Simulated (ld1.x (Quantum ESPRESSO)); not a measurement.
## iron (Fe) TM semilocal: all-electron and pseudo phase curves

```json
{
  "Element": "Fe (Z = 26)",
  "Generator": "ld1.x (Quantum ESPRESSO) 7.5",
  "Type": "norm-conserving Troullier–Martins (semilocal form)",
  "Functional": "PBE",
  "Relativity": "scalar-relativistic",
  "Frozen core": "[Ne] 3s2",
  "Valence charge": "14",
  "Reference configuration": "3p6 3d6 4s1.5 4p0.5",
  "Partial waves": "3p (bound): rc 0.75 bohr; 3d (bound): rc 1.25 bohr; 4s (bound): rc 2.10 bohr",
  "Local potential": "the s channel",
  "Core correction": "none"
}
```

Occupied shells without a wave of their own: 4p. They enter only through the test configuration that unscreens the potential.

The phase is arctan(r·u′/u) with u = r·R(r), unwrapped; energies in Ry, scanned from -6 to 5 Ry. A pole is an energy at which the radial function vanishes at the test radius. The pseudo phase is shifted by a multiple of π to meet the all-electron one at the reference energy, and phase errors are pseudo minus all-electron; the curves can meet again beyond the range given. Levels narrower than the energy grid can be missing from the lists of poles.

```tsv
channel	radius (bohr)	reference energy (Ry)	poles, all-electron	poles, pseudo	unbroken range about the reference energy with phases within 0.05 rad	phase error 1 Ry above the reference energy (rad)
s	2.31	-0.43	2.58	2.30	below 3.3	-0.010
p	2.31	-4.48	-4.44, 3.73	-4.44, 3.70	the whole range	-0.000
d	2.31	-0.62	-0.40	-0.40	below 1.7	+0.004
```

Phases in the d channel:

```tsv
E (Ry)	all-electron	pseudo
-6.00	1.396	1.396
-5.74	1.392	1.392
-5.48	1.388	1.388
-5.22	1.383	1.383
-4.96	1.379	1.379
-4.70	1.373	1.373
-4.44	1.368	1.368
-4.18	1.361	1.361
-3.92	1.355	1.355
-3.66	1.347	1.347
-3.40	1.338	1.338
-3.14	1.329	1.329
-2.88	1.317	1.317
-2.62	1.304	1.304
-2.36	1.288	1.288
-2.10	1.268	1.268
-1.84	1.242	1.242
-1.58	1.204	1.204
-1.32	1.141	1.141
-1.06	1.002	1.003
-0.80	0.370	0.372
-0.54	-1.345	-1.345
-0.28	-1.661	-1.660
-0.02	-1.772	-1.770
0.24	-1.843	-1.840
0.50	-1.905	-1.901
0.76	-1.972	-1.966
1.02	-2.053	-2.043
1.28	-2.162	-2.144
1.54	-2.320	-2.289
1.80	-2.566	-2.510
2.06	-2.946	-2.850
2.32	-3.422	-3.302
2.58	-3.831	-3.729
2.84	-4.101	-4.027
3.10	-4.272	-4.218
3.36	-4.385	-4.343
3.62	-4.463	-4.429
3.88	-4.522	-4.493
4.14	-4.567	-4.541
4.40	-4.603	-4.579
4.66	-4.633	-4.611
4.92	-4.659	-4.638
```

Timing: the run behind this took 2 s (wall time) on one thread (processor not recorded).
